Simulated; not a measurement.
Ideal-gas functions of BrClH3NSi, SMILES `N[SiH](Cl)Br` at 800 K and 1 bar, from a frequency run at PBE0-D4/def2-TZVP.

Molar mass 160.47 g/mol, point group C1 (symmetry number 1), electronic degeneracy 1, moments of inertia 121.058, 336.823, 431.431 u Å². Harmonic wavenumbers (cm⁻¹, unscaled): 117, 178, 218, 284, 392, 437, 555, 723, 815, 898, 910, 1575, 2282, 3597, 3694.

Use S(trans) = R[1.5 ln M + 2.5 ln T − 1.1517]; rotational temperatures θ = 24.2544 K / I; S(rot) = R[ln(√π/σ · √(T³/θAθBθC)) + 1.5]; for each mode x = 1.438777 ν̃/T, S = R[x/(eˣ − 1) − ln(1 − e⁻ˣ)] and H = RT x/(eˣ − 1); 1 cm⁻¹ = 0.0119627 kJ/mol; R = 8.31446 J/(mol·K).

Q: By hand: the entropy, in J/(mol·K).

A: Translation 192.7. Rotation: θ = 0.2004, 0.072, 0.0562 K, giving 130.2. Vibration, mode by mode: 21.29, 17.82, 16.15, 13.99, 11.39, 10.53, 8.67, 6.69, 5.84, 5.18, 5.09, 1.98, 0.71, 0.10, 0.08, in all 125.5. Electronic 0.0. Sum 448.4 J/(mol·K).

Q: By hand: H − E and G − E in kJ/mol, counted from the electronic energy.

A: Zero-point energy ½ × 16675 × 0.0119627 = 99.7; thermal vibration 48.2; translation, rotation and pV give 4 RT = 26.6. H − E = 174.5 kJ/mol, and G − E = 174.5 − 800 × 448.4/1000 = -184.2 kJ/mol.

Vibration gives 28 % of the entropy, 21.3 J/(mol·K) of it from the mode under 150 cm⁻¹: soft modes count most, and the harmonic formula is weakest for them. The sum counts one conformer and one mirror image; others add a mixing term.

Wall-clock times of runs on this molecule (7 atoms): PBE0-D4/def2-TZVP relaxation, 28 s; PBE0-D4/def2-TZVP vibrational analysis, 90 s. They ran on 4 threads of Arm Neoverse V1. The hosts were shared, so the times are rough. The program was a development build.
